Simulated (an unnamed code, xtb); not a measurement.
One start relaxed at several levels (xtb for GFN2-xTB, else the unnamed code in def2-TZVP; the unnamed code runs restricted): isotetrasilane (intended: SMILES [SiH3][SiH]([SiH3])[SiH3]), all coordinates scaled by 1.25.

```xyz
14

Si    -2.7777    -0.1667     0.0320
Si     0.0152     0.5239     0.4743
Si     1.2736     1.5943    -1.9217
Si     1.5065    -1.6657     1.6709
H     -3.7763     1.2081    -0.6480
H     -2.9075    -1.5427    -1.1703
H     -3.6432    -0.7238     1.5468
H      0.0178     1.8999     1.7180
H      0.3934     3.0393    -2.6231
H      1.3110     0.3250    -3.2416
H      3.0081     2.1232    -1.6676
H      3.2455    -1.2452     2.0600
H      0.7713    -2.2694     3.2369
H      1.5623    -3.1000     0.5333
```
Charge 0, spin multiplicity 1.

Bonds are judged by distance (1.2 times the sum of covalent radii, 1.32 for bridging hydrogen, 1.5 where pieces are held stiffly; atoms across a flat four-ring of two O, N, S or halogen bridges, and doubly bridged s-block atoms, are not joined).

```tsv
level	first stationary point	lowering from it (kcal/mol)	final structure	point group	Si–Si bonds (Å)	Si–H bonds (Å)	lowest mode (cm⁻¹)	rough cost (core-s, shared machine)
GFN2-xTB	minimum	0.0	same bonds	C3v	2.327 to 2.328	1.465 to 1.484	34	-
PBE	minimum	0.0	same bonds	C3v	2.350	1.497 to 1.503	75	400
PBE0	minimum	0.0	same bonds	C3v	?	?	75	700
```

Question: Estimate the withheld PBE0 entries.

Answer: 
- PBE0, Si–Si bonds (Å): 2.341
- PBE0, Si–H bonds (Å): 1.488 to 1.493
